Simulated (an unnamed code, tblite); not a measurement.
Forces on Cu(CNMe)H (C₂H₄CuN) at its PBE0-D4/def2-SVP geometry. The state is a singlet with charge 0.

The xTB rows come from tblite. Another isomer (singlet) lies 0.68 eV lower at PBE0-D4/def2-TZVP; other spin states weren't run for this one.

GFN1-xTB (tblite), largest force 1.45 eV/Å:

```xyz
8
positions Å, forces eV/Å
C     0.588   -0.053   -0.701   -0.677    0.058    0.798
C    -1.059    0.101    1.268   -0.363    0.031    0.428
Cu    1.775   -0.168   -2.125    0.928   -0.091   -1.113
N    -0.163    0.013    0.189    0.353   -0.022   -0.400
H    -0.572   -0.249    2.190   -0.053    0.066   -0.237
H    -1.944   -0.523    1.074    0.220    0.120   -0.014
H    -1.380    1.144    1.406    0.108   -0.213   -0.080
H     2.754   -0.265   -3.302   -0.516    0.051    0.620
```

GFN2-xTB (tblite), largest force 0.70 eV/Å:

```
C 0.335 -0.036 -0.408
C 0.150 -0.016 -0.184
Cu -0.225 0.018 0.264
N -0.441 0.049 0.543
H -0.043 0.071 -0.280
H 0.260 0.130 -0.037
H 0.135 -0.235 -0.108
H -0.172 0.019 0.209
```

PBE-D4/def2-TZVP (unnamed code), largest force 1.01 eV/Å:

```
C 0.642 -0.068 -0.781
C -0.183 0.015 0.214
Cu -0.067 0.008 0.082
N -0.335 0.039 0.416
H -0.007 0.006 -0.019
H 0.018 0.011 0.001
H 0.008 -0.019 -0.004
H -0.075 0.008 0.091
```

Wall time with 8 atoms in the input: PBE-D4/def2-TZVP single point in the unnamed code, 4.8 s on 2 threads, on Arm Neoverse N1. The times give a sense of scale. The hosts were shared, so the times are rough. The unnamed code was a development build.
